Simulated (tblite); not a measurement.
C2H8GeN2.
SMILES with atom numbers: `[CH3:1]/[CH:2]=[N:3]\[NH:4][GeH3:5]` (hydrogens: H6, H7, H8 on C1; H9 on C2; H10 on N4; H11, H12, H13 on Ge5)

Computed with GFN2-xTB (tblite), gas phase: L-BFGS steps from a force-field or distance-geometry start until the largest atomic force falls under 0.01 eV/Å.

Step 31: E = -437.8065 eV
```
atom  x, y, z in Å  |  force x, y, z in eV/Å
C1     -2.1486   -0.3633   -0.3483   -0.036  -0.044  -0.076
C2     -1.2763    0.8316   -0.1046    0.101   0.003   0.115
N3     -0.0162    0.9088   -0.1814    0.089   0.034  -0.002
N4      0.7620   -0.1301   -0.5630    0.057  -0.029   0.000
Ge5     2.4887   -0.0060    0.0050   -0.030   0.032   0.023
H6     -3.1334   -0.0420   -0.6685   -0.108   0.031   0.063
H7     -1.7390   -0.9992   -1.1291    0.058  -0.063  -0.086
H8     -2.2508   -0.9665    0.5568   -0.003   0.075   0.008
H9     -1.7455    1.7493    0.2160   -0.130   0.023  -0.032
H10     0.2943   -1.0247   -0.6887   -0.003  -0.016  -0.036
H11     2.9926    1.3421   -0.3729   -0.075  -0.032   0.004
H12     2.5355   -0.1924    1.4918    0.089   0.019   0.038
H13     3.2323   -1.1071   -0.6759   -0.009  -0.034  -0.019
```

Step 32: E = -437.8098 eV
```
atom  x, y, z in Å  |  force x, y, z in eV/Å
C1     -2.1544   -0.3594   -0.3611    0.014  -0.014  -0.053
C2     -1.2750    0.8296   -0.1047    0.069   0.016   0.106
N3     -0.0135    0.8998   -0.1633    0.063  -0.039  -0.015
N4      0.7565   -0.1506   -0.5279    0.107  -0.018  -0.025
Ge5     2.4924   -0.0079    0.0019   -0.005   0.091   0.073
H6     -3.1396   -0.0259   -0.6680   -0.087   0.007   0.047
H7     -1.7500   -0.9887   -1.1517    0.031  -0.024  -0.070
H8     -2.2531   -0.9731    0.5370   -0.009   0.063   0.014
H9     -1.7402    1.7517    0.2061   -0.159   0.042  -0.029
H10     0.2842   -1.0429   -0.6465   -0.006  -0.016  -0.041
H11     2.9720    1.3488   -0.3867   -0.093  -0.067   0.014
H12     2.5681   -0.1880    1.4904    0.093   0.019   0.007
H13     3.2483   -1.0929   -0.6883   -0.016  -0.062  -0.028
```

Problem. Estimate the geometry and energy of step 33. (The exact step hangs on the optimiser's Hessian estimate; all steps are aligned on step 32, rigid shifts and turns removed.)

Solution. E = -437.8130 eV, largest force 0.150 eV/Å
```
atom  x, y, z in Å  |  force x, y, z in eV/Å
C1     -2.1588   -0.3564   -0.3734    0.058   0.030  -0.013
C2     -1.2726    0.8278   -0.1038    0.011   0.023   0.066
N3     -0.0100    0.8922   -0.1473    0.020  -0.092  -0.013
N4      0.7534   -0.1681   -0.4968    0.113   0.002  -0.047
Ge5     2.4949   -0.0096    0.0009    0.039   0.099   0.102
H6     -3.1460   -0.0116   -0.6653   -0.031  -0.027   0.023
H7     -1.7586   -0.9817   -1.1715   -0.011   0.030  -0.038
H8     -2.2542   -0.9761    0.5209   -0.013   0.039   0.011
H9     -1.7393    1.7532    0.1963   -0.142   0.036  -0.030
H10     0.2751   -1.0564   -0.6160   -0.002  -0.023  -0.042
H11     2.9517    1.3524   -0.3980   -0.096  -0.069   0.017
H12     2.5983   -0.1833    1.4899    0.090   0.017  -0.015
H13     3.2616   -1.0820   -0.6987   -0.035  -0.066  -0.022
```

The energy changes by -0.0031 eV. The first-order estimate −F·Δx gives -0.0044 eV and the mean of the old and new forces, exact on a quadratic surface, -0.0031 eV. The step makes an angle of 81° with the force vector and moves no atom by more than 0.036 Å.

The cost below is that of the whole relaxation. On one thread, Arm Neoverse N1 (aarch64), shared host with 64 logical CPUs at a one-minute load of 57, this took 0.7 s.
